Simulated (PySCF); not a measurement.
Oscillator strengths, rates and cross-sections

Compound: C2H8O2Si.
SMILES: `C(OC)O[SiH3]`

Level of theory: TDDFT CAM-B3LYP/def2-SVPD, vertical, gas phase, core orbitals frozen in the response in PySCF 2.14.0, density-fitted response routines. One conformer (not necessarily the lowest) at the GFN2-xTB geometry, without solvent, vibrations or thermal averaging. GFN2-xTB frequencies show an imaginary mode (45i cm⁻¹), so this geometry is no minimum at that level. Torsions of this conformer, `[CH3:1][O:2][CH2:3][O:4][SiH3:5]`: C1–O2–C3–O4 -65°, O2–C3–O4–Si5 -134°.

Computed singlets with f of 0.002 or more:

```
state  E (eV)       f
   S2    7.68   0.012
   S3    7.97   0.017
   S4    8.26   0.030
   S5    8.34   0.067
   S6    8.52  0.0047
   S7    8.56   0.015
   S8    8.67   0.042
```

Task: Give A, τ, |μ| and ∫σ dE for each state.

Result: A / s⁻¹ = 0.6670 f (ν̃ / cm⁻¹)² and τ = 1/A in vacuum; |μ| follows from f = (2/3) ΔE |μ|² (atomic units, 1 au = 2.5417 D); ∫σ dE = 109.76 f Mb·eV.

```
state  A (s⁻¹)       τ  |μ| (D)  ∫σ dE (Mb·eV)
   S2  3.1×10⁷   32 ns     0.64            1.3
   S3  4.7×10⁷   21 ns     0.75            1.9
   S4  8.8×10⁷   11 ns     0.97            3.3
   S5  2.0×10⁸  4.9 ns     1.46            7.4
   S6  1.5×10⁷   68 ns     0.38           0.51
   S7  4.8×10⁷   21 ns     0.68            1.6
   S8  1.4×10⁸  7.4 ns     1.12            4.6
```

Leading configurations: S2 H→L (70%); S3 H-2→L (81%); S4 H-1→L+1 (66%); S5 H→L+2 (40%); S6 H-1→L+3 (49%); S7 H→L+4 (30%); S8 H-1→L+2 (26%) (H = HOMO, L = LUMO).

The rates are for emission to S0 at the absorption energy, with no other channel.

Task: How much energy does a mole of photons resonant with S5 carry?

Result: 8.336 eV × 96.485 = 804 kJ/mol (192 kcal/mol).

Task: Suppose S2 emitted 0.3 eV lower with the same transition dipole. How would A change?

Result: At fixed |μ|, A goes as the cube of the energy: (7.38/7.68)³ = 0.89, which makes τ about 37 ns.

Task: By what factor does the largest A in the list exceed the smallest?

Result: S5 has 14 times the rate of S6.

The TDDFT CAM-B3LYP/def2-SVPD run behind this (13 atoms in its input) took 49 s (wall time) on one thread of Arm Neoverse N1, with a peak memory of 0.74 GiB. The host was shared with other jobs, which can slow a run.
